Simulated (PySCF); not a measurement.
The aim was a calculation of C$_{2}$ClO$_{2}$Pt (SMILES [O+]#[C-]->[Pt+]([Cl])<-[C-]#[O+]), charge +1, singlet, geometry from GFN2-xTB (such geometries of metal compounds can be far from the true shape) (the multiplicity is a formal guess) (core potentials on Pt) with DF-HF/def2-SVP (PySCF).

Here is a job for PySCF.
```python
from pyscf import gto, scf

mol = gto.M(
    atom='''
Pt
Cl 1 2.034413
O  1 3.025399 2 133.844702
C  3 1.120825 2 23.394646 1 -0.000000
O  1 3.025399 4 89.330361 3 179.999999
C  5 1.120825 4 27.389515 3 180.000000
''',
    basis='def2-svp',
    ecp={'Pt': 'def2-svp'},
    charge=1,
    verbose=4,
)

mf = scf.RHF(mol)
mf.max_cycle = 4
mf = mf.density_fit(auxbasis='def2-universal-jkfit')
mf.kernel()
```

What the program printed (banner, timings and long lists left out):

```
[INPUT] symmetry False subgroup None
[INPUT] Mole.unit = angstrom
[INPUT] Symbol           X                Y                Z      unit          X                Y                Z       unit  Magmom
[INPUT]  1 Pt     0.000000000000   0.000000000000   0.000000000000 AA    0.000000000000   0.000000000000   0.000000000000 Bohr   0.0
[INPUT]  2 Cl     2.034413000000   0.000000000000   0.000000000000 AA    3.844483394255   0.000000000000   0.000000000000 Bohr   0.0
[INPUT]  3 O     -2.095712276828   0.000000000000   2.181978267984 AA   -3.960322239093   0.000000000000   4.123341336243 Bohr   0.0
[INPUT]  4 C     -1.394047163923   0.000000000000   1.307956100097 AA   -2.634367344541   0.000000000000   2.471678812138 Bohr   0.0
[INPUT]  5 O     -2.095712266769  -0.000000052800  -2.181978277645 AA   -3.960322220085  -0.000000099777  -4.123341354500 Bohr   0.0
[INPUT]  6 C     -1.394047173139  -0.000000031650  -1.307956094284 AA   -2.634367361958  -0.000000059810  -2.471678801153 Bohr   0.0

nuclear repulsion = 324.635913579016
number of shells = 44
number of NR pGTOs = 189
number of NR cGTOs = 106
basis = def2-svp
ecp = {'Pt': 'def2-svp'}

******** <class 'pyscf.df.df_jk.DFRHF'> ********
method = DFRHF
initial guess = minao
damping factor = 0
level_shift factor = 0
DIIS = <class 'pyscf.scf.diis.CDIIS'>
diis_start_cycle = 1
diis_space = 8
diis_damp = 0
SCF conv_tol = 1e-09
SCF conv_tol_grad = None
SCF max_cycles = 4
direct_scf = False
Set gradient conv threshold to 3.16228e-05
Initial guess from minao.
******** <class 'pyscf.df.df.DF'> ********
auxbasis = def2-universal-jkfit
init E= -792.11542569569
  HOMO = -0.722961248893789  LUMO = -0.534388974284639  gap/eV = 5.13131
cycle= 1 E= -802.278152160073  delta_E= -10.2  |g|= 1.35  |ddm|=  8.6
  HOMO = -0.447873323393201  LUMO = -0.212162801713715  gap/eV = 6.41401
cycle= 2 E= -802.121204800578  delta_E= 0.157  |g|= 1.79  |ddm|= 2.51
  HOMO = -0.615486073876066  LUMO = -0.277083981601371  gap/eV = 9.20839
cycle= 3 E= -802.770389286536  delta_E= -0.649  |g|= 0.191  |ddm|= 1.51
  HOMO = -0.626004952170043  LUMO = -0.215765540165701  gap/eV = 11.16318
cycle= 4 E= -802.78271478127  delta_E= -0.0123  |g|= 0.146  |ddm|= 0.307
SCF not converged.
SCF energy = -802.78271478127
```

### Question
Diagnose this run.

### Answer
max_cycle is too small for the SCF. The run doesn't converge: `SCF not converged.`. Mend: leave the default of 50.
```diff
 mf = scf.RHF(mol)
-mf.max_cycle = 4
 mf = mf.density_fit(auxbasis='def2-universal-jkfit')
```
The mended run converges to -802.79004 Eh.
